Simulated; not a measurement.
A nudged elastic band was laid between two geometries of CH3Cl2In + H2 (9 atoms, charge 0, multiplicity 1).

Method: RKS PBE-D4/def2-SVP.

```json
{"movable images": "7", "climbing image": "yes", "spring": "5.0 eV/Å²", "optimiser": "quadratic models (default)", "start path": "through a guess of the saddle point", "force threshold": "0.05 eV/Å", "iteration limit": "60", "end points": "relaxed"}
```

Initial state:

```xyz
9
Properties=species:S:1:pos:R:3
In 0.057 0.092 0.394
C 0.050 0.398 2.528
H -0.893 -0.004 2.940
H 0.925 -0.121 2.960
H 0.120 1.484 2.724
Cl 2.025 -0.022 -0.923
Cl -1.895 -0.063 -0.947
H -0.714 -2.544 0.476
H -0.147 -2.686 0.979
```

Final state:

```xyz
9
Properties=species:S:1:pos:R:3
In -0.190 -0.811 -0.396
C 0.060 -0.223 2.607
H -0.880 0.185 2.186
H 0.138 0.113 3.659
H 0.938 0.167 2.054
Cl 1.760 0.445 -0.864
Cl -2.153 0.500 -0.558
H -0.195 -2.511 -0.152
H 0.049 -1.331 2.594
```

(1) Which bonds break or form, and what moves?

(2) What energy profile does the band end with?

(3) What is the geometry of the highest image?

## Answers

(1) Bonds broken: In1–C2, H8–H9. Bonds formed: In1–H8, C2–H9. CH3Cl2In + H2 becomes CH4 + Cl2HIn.

(2) The forces met the threshold. The highest image is number 3 of 0 to 8, 1.92 eV above the first end and 2.38 eV above the last; the last end lies 0.46 eV below the first. Neighbouring images differ by up to 1.8 eV, so the band resolves the path poorly. A vibrational analysis at the climbing image gives one clearly imaginary mode, 1673i cm⁻¹: a first-order saddle point. The orbitals stay closed-shell, which can raise the energy where a bond breaks towards radicals; this wasn't checked here.

```
image  path coordinate (Å)  energy (eV)  In1–C2 (Å)  H8–H9 (Å)  In1–H8 (Å)
    0                 0.00         0.00        2.16       0.77        2.75
    1                 1.14         0.01        2.16       0.77        2.74
    2                 2.28         0.15        2.17       0.77        2.62
    3                 3.41         1.92        2.37       1.12        1.97
    4                 3.97         0.51        2.65       1.61        1.79
    5                 4.52        -0.24        3.01       2.05        1.72
    6                 5.07        -0.41        3.16       2.50        1.72
    7                 5.62        -0.46        3.11       2.81        1.72
    8                 6.17        -0.46        3.07       3.00        1.72
```

(3) 
```xyz
9
Properties=species:S:1:pos:R:3:forces:R:3
In -0.092 -0.381 0.027 0.00 0.00 0.00
C -0.051 -0.056 2.373 0.02 -0.03 0.00
H -1.030 0.423 2.566 -0.01 0.02 0.01
H 0.091 -0.831 3.163 -0.01 0.01 0.00
H 0.786 0.662 2.487 -0.01 0.00 0.00
Cl 1.886 0.329 -1.023 0.00 0.00 0.00
Cl -2.232 -0.068 -0.888 0.00 0.00 0.00
H 0.111 -2.173 0.819 0.00 0.00 0.00
H 0.059 -1.373 1.605 0.00 0.00 -0.01
```

Time of the run: 6.4 min on 2 threads of Arm Neoverse V1, on a shared host, peak memory 0.15 GiB.
